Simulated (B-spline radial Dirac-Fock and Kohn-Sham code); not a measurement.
# Scattering functions of Gd

System: neutral gadolinium, [Xe] 4f5 5d3 6s2 (an excited configuration).

The run's input, task.json:

```json
{"items": [{
  "Z": 64,
  "q": 0,
  "cfg": [[1, 0, 2], [2, 0, 2], [2, 1, 6], [3, 0, 2], [3, 1, 6], [3, 2, 10], [4, 0, 2], [4, 1, 6], [4, 2, 10], [4, 3, 5], [5, 0, 2], [5, 1, 6], [5, 2, 3], [6, 0, 2]],
  "A": 158,
  "rrms": 5.1569,
  "do": ["scatter"],
  "s": [0.0, 0.05, 0.1, 0.15, 0.2, 0.25, 0.3, 0.35, 0.4, 0.45, 0.5, 0.6, 0.7, 0.8, 0.9, 1.0, 1.1, 1.2, 1.4, 1.6, 1.8, 2.0, 2.5, 3.0, 3.5, 4.0, 5.0, 6.0],
  "pz": [0, 0.1, 0.2, 0.3, 0.4, 0.5, 0.6, 0.8, 1.0, 1.2, 1.4, 1.6, 1.8, 2.0, 2.5, 3.0, 4.0, 5.0, 7.0, 10.0, 15.0, 20.0, 30.0, 40.0, 60.0, 100.0],
  "hv_scatter": [1000, 2000, 8047.8, 20000, 30000, 50000, 200000, 1000000]
}]}
```

Run with: `python xray_run.py task.json out`

Level of theory: Dirac-Fock densities; an atomic code on a B-spline grid. f₀ is the Fourier transform of the spherical electron density, S the Waller-Hartree incoherent function, and s = sin θ/λ.

| s (Å⁻¹) | f₀ | S |
| --- | --- | --- |
| 0 | 64.000 | 0.000 |
| 0.05 | 62.544 | 1.922 |
| 0.1 | 59.233 | 5.015 |
| 0.15 | 55.522 | 7.732 |
| 0.2 | 51.920 | 10.339 |
| 0.25 | 48.508 | 12.804 |
| 0.3 | 45.325 | 15.116 |
| 0.35 | 42.409 | 17.304 |
| 0.4 | 39.771 | 19.352 |
| 0.45 | 37.392 | 21.223 |
| 0.5 | 35.239 | 22.904 |
| 0.6 | 31.464 | 25.796 |
| 0.7 | 28.223 | 28.296 |
| 0.8 | 25.423 | 30.584 |
| 0.9 | 23.041 | 32.722 |
| 1 | 21.057 | 34.728 |
| 1.1 | 19.433 | 36.607 |
| 1.2 | 18.110 | 38.355 |
| 1.4 | 16.082 | 41.422 |
| 1.6 | 14.488 | 43.913 |
| 1.8 | 13.042 | 45.924 |
| 2 | 11.658 | 47.586 |
| 2.5 | 8.636 | 50.820 |
| 3 | 6.619 | 53.245 |
| 3.5 | 5.486 | 55.133 |
| 4 | 4.827 | 56.632 |
| 5 | 3.897 | 58.819 |
| 6 | 3.058 | 60.258 |

f₀ starts at the number of electrons, 64, and has fallen to half at s ≈ 0.59 Å⁻¹. The sum of ⟨r²⟩ over the electrons is 85.80 bohr². It fixes the forward electron scattering factor, f_e(0) = (a₀/3)Σ⟨r²⟩ = 15.134 Å.

Values without a named source are computed, but for edge energies of neutral atoms, which are taken from tables.
